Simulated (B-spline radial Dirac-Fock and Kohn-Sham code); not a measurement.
# Satellites and hypersatellites of the K lines of Am⁴⁺

System: the Am⁴⁺ ion in the configuration [Rn] 5f5.

Method: Dirac-Fock energy differences between relaxed states, corrected for Breit and QED terms. Computed with an atomic code on a B-spline grid. Each two-hole energy is an average over J within one jj subconfiguration, not an observable level; in light atoms, where LS coupling holds, the j-resolved values are not observed lines, and for a K spectator the Kα1 hypersatellite is nearly forbidden. Electron correlation is not included.

Lines without a spectator: Kα2 (K-L2) 102018.7 eV, Kα1 (K-L3) 106459.2 eV, Kβ3 (K-M2) 119219.1 eV, Kβ1 (K-M3) 120259.5 eV. Shifts in eV with one spectator hole (a dash: not computed, or left out as unreliable):

| spectator hole | Kα2 | Kα1 | Kβ3 | Kβ1 |
| --- | --- | --- | --- | --- |
| K (1s) | +1485.9 | +1687.3 | +1951.6 | +2000.3 |
| L2 (2p1/2) | +213.9 | +315.3 | – | +534.1 |
| L3 (2p3/2) | +113.9 | +142.8 | +319.4 | – |
| M2 (3p1/2) | – | +55.0 | +91.3 | +109.8 |
| M3 (3p3/2) | +19.67 | – | +61.2 | +65.1 |
| M4 (3d3/2) | +5.42 | +3.34 | – | – |
| M5 (3d5/2) | -1.08 | +4.98 | – | – |
